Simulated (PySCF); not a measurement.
Species: 1-vinylimidazole, C₅H₆N₂.
Z-matrix (Å and degrees, PBE0-D3(BJ)/def2-SVP geometry), rows numbered from 1:
```
C 
C   1  1.3337
N   2  1.3961  1  126.28
C   3  1.3789  2  129.10  1    -0.02
C   4  1.3708  3  105.43  2   179.91
N   5  1.3706  4  110.76  3    -0.02
C   6  1.3031  5  105.27  4     0.02
H   1  1.0903  2  119.58  3  -179.97
H   1  1.0916  2  122.80  3    -0.01
H   2  1.0933  1  121.12  3   179.98
H   4  1.0858  3  122.47  2    -0.09
H   5  1.0895  4  127.50  3   179.97
H   7  1.0909  3  121.23  2     0.10
```

Computed with core-valence-separated Tamm–Dancoff BHandHLYP/aug-pcX-1 (pcseg-1 on H) in PySCF, non-relativistic, gas phase, PBE0-D3(BJ)/def2-SVP geometry. No empirical shift is added; at this level the pattern usually sits a few eV under experiment.

Question: Give energies, oscillator strengths and core holes at the N K edge.

Answer: 
| E (eV) | f | core hole on | main final orbital | polarisation |
| --- | --- | --- | --- | --- |
| 397.22 | 0.0576 | N6 | spread | out of plane |
| 399.93 | 0.0045 | N6 | LUMO (65 %) | out of plane |
| 400.30 | 0.0335 | N3 | LUMO (52 %) | out of plane |
| 400.94 | 0.0011 | N6 | LUMO+3 (51 %) | in plane |
| 401.34 | 0.0003 | N6 | LUMO+2 (66 %) | – |
| 401.53 | 0.0010 | N6 | LUMO+1 (68 %) | – |
| 401.73 | 0.0002 | N6 | LUMO+4 (75 %) | – |
| 401.79 | 0.0142 | N3 | LUMO (42 %) | out of plane |
| 401.81 | 0.0011 | N6 | LUMO+7 (38 %) | in plane |
| 401.99 | 0.0001 | N6 | LUMO+5 (49 %) | – |
| 402.26 | 0.0004 | N6 | spread | – |

The first line with a tenth or more of the strongest one's intensity is at 397.22 eV (f = 0.058), with the hole on N6 (pyridine-type nitrogen), polarised out of plane: a 1s→π* resonance. It is also the strongest listed.

Question: What does the C 1s absorption edge look like?

Answer: 
```tsv
E (eV)	f	core hole on	main final orbital	polarisation
282.69	0.0547	C1	LUMO (67 %)	out of plane
283.84	0.0614	C2	LUMO (71 %)	out of plane
283.92	0.0568	C5	LUMO (42 %)	out of plane
284.05	0.0566	C4	LUMO (55 %)	out of plane
284.29	0.0668	C7	LUMO (50 %)	out of plane
285.82	0.0091	C1	LUMO+1 (80 %)	in plane
286.18	0.0232	C1	LUMO+2 (53 %)	in plane
286.40	0.0057	C5	LUMO (37 %)	out of plane
286.58	0.0144	C5	LUMO+3 (49 %)	in plane
286.64	0.0182	C4	LUMO+1 (34 %)	in plane
287.10	0.0253	C2	LUMO+2 (46 %)	in plane
287.15	0.0078	C1	LUMO+4 (48 %)	out of plane
287.33	0.0040	C1	LUMO+3 (33 %)	in plane
287.43	0.0204	C7	LUMO+2 (40 %)	in plane
287.56	0.0017	C5	LUMO+1 (63 %)	in plane
287.58	0.0082	C4	LUMO+9 (35 %)	out of plane
287.72	0.0017	C4	LUMO+4 (58 %)	out of plane
287.74	0.0002	C5	LUMO+2 (73 %)	–
287.84	0.0038	C5	LUMO+4 (72 %)	out of plane
287.88	0.0034	C4	LUMO+2 (49 %)	in plane
287.94	0.0061	C1	spread (2 roots, f summed)	mixed
287.98	0.0030	C5	LUMO+7 (51 %)	in plane
```

The first line with a tenth or more of the strongest one's intensity is at 282.69 eV (f = 0.055), with the hole on C1 (terminal =CH2 carbon), polarised out of plane: a 1s→π* resonance. The strongest listed is at 284.29 eV (f = 0.067; C7, 1s→π*).

Roots within 0.03 eV whose holes lie on the same, on equivalent or on shared atoms are summed into one line, and the highest roots are left out, as the search may have cut off their partners. Final orbitals are the ground state's empty Kohn–Sham orbitals. A dash: too weak, shared between unlike atoms, or no plane or axis to refer to.

Question: What is the summed oscillator strength of the listed N K lines, and their intensity-weighted mean energy?

Answer: Σf = 0.114 over 11 lines from 397.22 to 402.26 eV; the weighted mean is 398.96 eV. The strongest line holds 51 % of the sum.

The ionisation thresholds weren't computed; near and above them a finite basis only mimics Rydberg series and continuum.

Time: 39 s wall. Hardware: Arm Neoverse N1, one thread, no GPU, shared host.

One conformer stands for the species.
